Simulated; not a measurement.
An input meant for [CuBr2]- (CuBr₂⁻) (charge -1, singlet; with a point charge).

```yaml
crystal:
  periodic: [true, true, true]
  atoms:
    - {symbol: Cu, position_ang: [-0.000130, -0.000081, 0.000108]}
    - {symbol: Br, position_ang: [-0.015838, -0.019985, 2.272434]}
    - {symbol: Br, position_ang: [0.015969, 0.020056, -2.272542]}
basis:
  gaussian: {orbitals: def2-SVPD, point_charges: [{charge: 0.50, position_ang: [3.644, 0.055, 0.528]}]}
total_charge: -1
magnetization: {spin_polarized: true, initial_magnetization: 0}
hamiltonian: {xc: {name: RPBE}, dispersion: d4}
```

```sh
$ dft run in.yaml --threads 2 --pin off --events-out ev --progress --plain --max-ram 4352MiB
```

Shortened log:

```
Error: YAML parse error: error: line 2 column 3: crystal: missing field `lattice` (a structure is typed as `lattice` and `atoms`, a molecule's as `atoms` in Å alone, or read from a run's directory, `checkpoint`)
 --> <input>:2:3
1 | crystal:
2 |   periodic: [true, true, true]
3 |   atoms:
4 |     - {symbol: Cu, position_ang: [-0.000130, -0.000081, 0.000108]}
```

Q: Something in this input is off. What?

A: The species is marked periodic without a cell. The input was rejected before any iteration.

Timing: the calculation behind this (3 atoms in its input) lasted 0.05 s of wall time on 2 threads of Arm Neoverse V2. The host was shared with other jobs. The program was a development build.
